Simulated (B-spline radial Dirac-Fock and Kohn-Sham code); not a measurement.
## Magnetic form factor of the 4d shell of Cf⁶¹⁺

System: Cf⁶¹⁺, [Kr] 4d1.

Input file task.json (cfg lists n, l and occupation; rrms is the nuclear radius in fm):

```json
{"items": [{
  "Z": 98,
  "q": 61,
  "cfg": [[1, 0, 2], [2, 0, 2], [2, 1, 6], [3, 0, 2], [3, 1, 6], [3, 2, 10], [4, 0, 2], [4, 1, 6], [4, 2, 1]],
  "A": 251,
  "rrms": 5.8435,
  "do": ["scatter"],
  "s": [0.0, 0.05, 0.1, 0.15, 0.2, 0.25, 0.3, 0.35, 0.4, 0.45, 0.5, 0.6, 0.7, 0.8, 0.9, 1.0, 1.1, 1.2, 1.4, 1.6, 1.8, 2.0, 2.5, 3.0, 3.5, 4.0, 5.0, 6.0],
  "pz": [0, 0.1, 0.14, 0.2, 0.27, 0.38, 0.54, 0.75, 1.1, 1.5, 2.1, 2.9, 4.1, 5.7, 7.9, 11.0, 16.0, 22.0, 31.0, 43.0, 60.0],
  "hv_scatter": [1000, 5000, 10000, 17479.3, 30000, 50000, 200000, 1000000]
}]}
```

Command: `python xray_run.py task.json out`

Model: relativistic Hartree-Fock (Dirac-Fock) wave functions, averaged over the configuration. Program: a B-spline atomic structure program. ⟨j_K⟩ is the integral of the 4d radial density with the spherical Bessel function j_K(4πsr), s = sin θ/λ.

```
s (Å⁻¹)    ⟨j0⟩    ⟨j2⟩    ⟨j4⟩
      0  1.0000  0.0000  0.0000
   0.05  0.9984  0.0006  0.0000
    0.1  0.9935  0.0026  0.0000
   0.15  0.9855  0.0058  0.0000
    0.2  0.9743  0.0102  0.0000
   0.25  0.9601  0.0158  0.0001
    0.3  0.9430  0.0225  0.0002
   0.35  0.9232  0.0303  0.0003
    0.4  0.9007  0.0390  0.0006
   0.45  0.8758  0.0485  0.0009
    0.5  0.8487  0.0587  0.0013
    0.6  0.7886  0.0808  0.0027
    0.7  0.7224  0.1044  0.0048
    0.8  0.6519  0.1284  0.0077
    0.9  0.5792  0.1517  0.0117
      1  0.5061  0.1734  0.0168
    1.1  0.4344  0.1928  0.0229
    1.2  0.3656  0.2090  0.0302
    1.4  0.2421  0.2305  0.0473
    1.6  0.1428  0.2359  0.0667
```

Radial moments of the shell: ⟨r²⟩ = 0.08811, ⟨r⁴⟩ = 0.01128, ⟨r⁶⟩ = 0.001876 in powers of bohr.

Values without a named source are computed, but for edge energies of neutral atoms, which are taken from tables.
